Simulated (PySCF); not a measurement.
PySCF input:

```python
from pyscf import gto, scf, dft

mol = gto.M(
    atom='''
    Si   -0.00000000   -0.00000000   -1.51599915
    Br    0.00000000    0.00000000    0.60639966
    ''',
    basis='def2-tzvpd',
    charge=1,
    spin=0,
    verbose=4,
)

mf = dft.RKS(mol, xc='pw6b95').density_fit(auxbasis='def2-universal-jkfit')
mf.grids.level = 3
mf.conv_tol = 1e-9
mf.max_cycle = 100
mf.max_memory = 1500
mf.kernel()
if not mf.converged:
    mf = mf.newton()
    mf.kernel(mf.make_rdm1())
mf.analyze()
```

Task: Predict the final energy.

Result: -2864.74873 Eh (PW6B95/def2-TZVPD).
